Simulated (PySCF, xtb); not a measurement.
Ga(H)2(F)(AsH3) (AsFGaH₅), SMILES [AsH3].[GaH2][F] (of its parts, which are bonded in the computed structure), neutral, multiplicity 1.

Harmonic wavenumbers (cm⁻¹) from GFN2-xTB (xtb) at its own minimum, in rising order: 65, 79, 103, 132, 153, 309, 398, 474, 496, 640, 953, 990, 1014, 1674, 1731, 1897, 1964, 2003.

Problem. What does B3LYP-D3(BJ)/def2-SVP in PySCF give at its own minimum? (An estimate is asked for; the answer gives what the named calculation found.)

Solution. 70, 95, 121, 209, 294, 418, 524, 635, 654, 736, 919, 1013, 1014, 1968, 1970, 2231, 2263, 2274. Paired by order, the mean absolute difference is 133 cm⁻¹ and the zero-point energies are 21.6 and 24.9 kcal/mol.
